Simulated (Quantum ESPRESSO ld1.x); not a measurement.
Input file for ld1.x (Quantum ESPRESSO 7.5):

```
 &input
    zed=82.0,
    iswitch=1,
    rel=2,
    dft='PBE',
    config='[Xe] 4f14 5d9 6s2 6p2',
    rel_dist='energy',
    verbosity='high',
    lsmall=.true.,
    prefix='ld1',
    max_out_wfc=37,
    file_charge='ld1.rho',
 /
```

Command: `OMP_NUM_THREADS=1 ld1.x < ld1.in > ld1.out`

It prints (banner and zero overlaps left out):

```
     Program LD1 v.7.5 starts

     --------------------------- All-electron run ----------------------------

     dirac relativistic calculation

     atomic number is 82.00
     dft =PBE   lsd =0 sic =0 latt =0  beta=0.20 tr2=1.0E-14
     Exchange-correlation= PBE
                           (   1   4   3   4   0   0   0)
     mesh =2127 r(mesh) =  99.61181 a.u. xmin = -8.00 dx = 0.00800
     1 Ry =  13.60569312 eV, c = 137.03599908

     n l j   nl                  e(Ry)          e(Ha)          e(eV)
     Spin orbit split results
     1 0 0.5 1S 1( 2.00)   -6467.454270925   -3233.727135463 -87994.1980972
     2 0 0.5 2S 1( 2.00)   -1156.515562194    -578.257781097 -15735.1958312
     2 1 0.5 2P 1( 2.00)   -1110.504703497    -555.252351748 -15109.1862074
     2 1 1.5 2P 1( 4.00)    -949.547307485    -474.773653742 -12919.2492714
     3 0 0.5 3S 1( 2.00)    -278.300271681    -139.150135841  -3786.4680925
     3 1 0.5 3P 1( 2.00)    -257.575232750    -128.787616375  -3504.4895729
     3 1 1.5 3P 1( 4.00)    -221.660947348    -110.830473674  -3015.8508270
     4 0 0.5 4S 1( 2.00)     -63.729612843     -31.864806422   -867.0855552
     4 1 0.5 4P 1( 2.00)     -54.764821303     -27.382410652   -745.1133526
     4 1 1.5 4P 1( 4.00)     -45.973408612     -22.986704306   -625.5000894
     3 2 1.5 3D 1( 4.00)    -187.671309901     -93.835654950  -2553.3982505
     3 2 2.5 3D 1( 6.00)    -180.030752077     -90.015376039  -2449.4431655
     5 0 0.5 5S 1( 2.00)     -11.476528168      -5.738264084   -156.1461204
     5 1 0.5 5P 1( 2.00)      -8.411052102      -4.205526051   -114.4381937
     5 1 1.5 5P 1( 4.00)      -6.752484712      -3.376242356    -91.8722348
     4 2 1.5 4D 1( 4.00)     -31.392813174     -15.696406587   -427.1209823
     4 2 2.5 4D 1( 6.00)     -29.752374571     -14.876187285   -404.8016781
     4 3 2.5 4F 1( 6.00)     -10.878770404      -5.439385202   -148.0132117
     4 3 3.5 4F 1( 8.00)     -10.508813994      -5.254406997   -142.9796983
     5 2 1.5 5D 1( 4.00)      -2.500582336      -1.250291168    -34.0221559
     5 2 2.5 5D 1( 5.00)      -2.301286167      -1.150643084    -31.3105934
     6 0 0.5 6S 1( 2.00)      -1.530037065      -0.765018532    -20.8172148
     6 1 0.5 6P 1( 2.00)      -0.907126257      -0.453563128    -12.3420815
     6 1 1.5 6P 1( 0.00)      -0.752284554      -0.376142277    -10.2353528
     Averaged results
     1 0     1S 1( 2.00)   -6467.454270925   -3233.727135463 -87994.1980972
     2 0     2S 1( 2.00)   -1156.515562194    -578.257781097 -15735.1958312
     2 1     2P 1( 6.00)   -1003.199772822    -501.599886411 -13649.2282501
     3 0     3S 1( 2.00)    -278.300271681    -139.150135841  -3786.4680925
     3 1     3P 1( 6.00)    -233.632375815    -116.816187908  -3178.7304089
     4 0     4S 1( 2.00)     -63.729612843     -31.864806422   -867.0855552
     4 1     4P 1( 6.00)     -48.903879509     -24.451939755   -665.3711771
     3 2     3D 1(10.00)    -183.086975207     -91.543487603  -2491.0251995
     5 0     5S 1( 2.00)     -11.476528168      -5.738264084   -156.1461204
     5 1     5P 1( 6.00)      -7.305340509      -3.652670254    -99.3942211
     4 2     4D 1(10.00)     -30.408550012     -15.204275006   -413.7293998
     4 3     4F 1(14.00)     -10.667366741      -5.333683371   -145.1369183
     5 2     5D 1( 9.00)      -2.381004635      -1.190502317    -32.3952184
     6 0     6S 1( 2.00)      -1.530037065      -0.765018532    -20.8172148
     6 1     6P 1( 2.00)      -0.803898455      -0.401949227    -10.9375957

     final scf error:  3.8E-15 reached in  26 iterations

     Etot =  -41855.433943 Ry,  -20927.716971 Ha, -569472.189758 eV

     Ekin =   48742.349467 Ry,   24371.174733 Ha,  663173.448941 eV
     Encl = -105890.568381 Ry,  -52945.284191 Ha,-1440714.578017 eV
     Eh   =   16072.267507 Ry,    8036.133754 Ha,  218674.339491 eV
     Exc  =    -779.482536 Ry,    -389.741268 Ha,  -10605.400173 eV

     normalization and overlap integrals

     s(1S/1S) =  1.000000  <r> =   0.0160  <r2> =    0.0004  r(max) =   0.0098
     LC norm =  0.90204640 + SC norm =  0.09795360 =  1.00000000
     s(2S/2S) =  1.000000  <r> =   0.0669  <r2> =    0.0054  r(max) =   0.0571
     LC norm =  0.97741474 + SC norm =  0.02258526 =  1.00000000
     s(2P/2P) =  1.000000  <r> =   0.0549  <r2> =    0.0038  r(max) =   0.0425
     LC norm =  0.97732917 + SC norm =  0.02267083 =  1.00000000
     s(2P/2P) =  1.000000  <r> =   0.0638  <r2> =    0.0050  r(max) =   0.0499
     LC norm =  0.98006216 + SC norm =  0.01993784 =  1.00000000
     s(3S/3S) =  1.000000  <r> =   0.1739  <r2> =    0.0347  r(max) =   0.1616
     LC norm =  0.99240298 + SC norm =  0.00759702 =  1.00000000
     s(3P/3P) =  1.000000  <r> =   0.1644  <r2> =    0.0316  r(max) =   0.1504
     LC norm =  0.99245885 + SC norm =  0.00754115 =  1.00000000
     s(3P/3P) =  1.000000  <r> =   0.1807  <r2> =    0.0379  r(max) =   0.1655
     LC norm =  0.99325338 + SC norm =  0.00674662 =  1.00000000
     s(4S/4S) =  1.000000  <r> =   0.3840  <r2> =    0.1666  r(max) =   0.3625
     LC norm =  0.99738328 + SC norm =  0.00261672 =  1.00000000
     s(4P/4P) =  1.000000  <r> =   0.3853  <r2> =    0.1691  r(max) =   0.3596
     LC norm =  0.99748057 + SC norm =  0.00251943 =  1.00000000
     s(4P/4P) =  1.000000  <r> =   0.4198  <r2> =    0.2003  r(max) =   0.3927
     LC norm =  0.99778671 + SC norm =  0.00221329 =  1.00000000
     s(3D/3D) =  1.000000  <r> =   0.1570  <r2> =    0.0289  r(max) =   0.1292
     LC norm =  0.99336517 + SC norm =  0.00663483 =  1.00000000
     s(3D/3D) =  1.000000  <r> =   0.1619  <r2> =    0.0306  r(max) =   0.1334
     LC norm =  0.99357694 + SC norm =  0.00642306 =  1.00000000
     s(5S/5S) =  1.000000  <r> =   0.8524  <r2> =    0.8140  r(max) =   0.7876
     LC norm =  0.99929394 + SC norm =  0.00070606 =  1.00000000
     s(5P/5P) =  1.000000  <r> =   0.9096  <r2> =    0.9325  r(max) =   0.8264
     LC norm =  0.99938043 + SC norm =  0.00061957 =  1.00000000
     s(5P/5P) =  1.000000  <r> =   0.9994  <r2> =    1.1261  r(max) =   0.9024
     LC norm =  0.99947596 + SC norm =  0.00052404 =  1.00000000
     s(4D/4D) =  1.000000  <r> =   0.4245  <r2> =    0.2082  r(max) =   0.3834
     LC norm =  0.99798877 + SC norm =  0.00201123 =  1.00000000
     s(4D/4D) =  1.000000  <r> =   0.4356  <r2> =    0.2190  r(max) =   0.3927
     LC norm =  0.99806739 + SC norm =  0.00193261 =  1.00000000
     s(4F/4F) =  1.000000  <r> =   0.4506  <r2> =    0.2432  r(max) =   0.3483
     LC norm =  0.99842849 + SC norm =  0.00157151 =  1.00000000
     s(4F/4F) =  1.000000  <r> =   0.4569  <r2> =    0.2500  r(max) =   0.3511
     LC norm =  0.99846060 + SC norm =  0.00153940 =  1.00000000
     s(5D/5D) =  1.000000  <r> =   1.2488  <r2> =    1.8044  r(max) =   1.0505
     LC norm =  0.99966110 + SC norm =  0.00033890 =  1.00000000
     s(5D/5D) =  1.000000  <r> =   1.2925  <r2> =    1.9356  r(max) =   1.0760
     LC norm =  0.99968214 + SC norm =  0.00031786 =  1.00000000
     s(6S/6S) =  1.000000  <r> =   2.1842  <r2> =    5.3756  r(max) =   1.9142
     LC norm =  0.99988502 + SC norm =  0.00011498 =  1.00000000
     s(6P/6P) =  1.000000  <r> =   2.6520  <r2> =    8.0073  r(max) =   2.2463
     LC norm =  0.99992454 + SC norm =  0.00007546 =  1.00000000
     s(6P/6P) =  1.000000  <r> =   2.9771  <r2> =   10.0853  r(max) =   2.5125
     LC norm =  0.99994077 + SC norm =  0.00005923 =  1.00000000

     LC charge = 80.44290519 + SC charge =  0.55709481 = 81.00000000

     ------------------------ End of All-electron run ------------------------
```

Run on one thread of a shared host, so times are rough (Intel(R) Xeon(R) Processor @ 2.60GHz): 0.5 s of CPU time, 1.5 s wall, 26 iterations on 2127 mesh points.
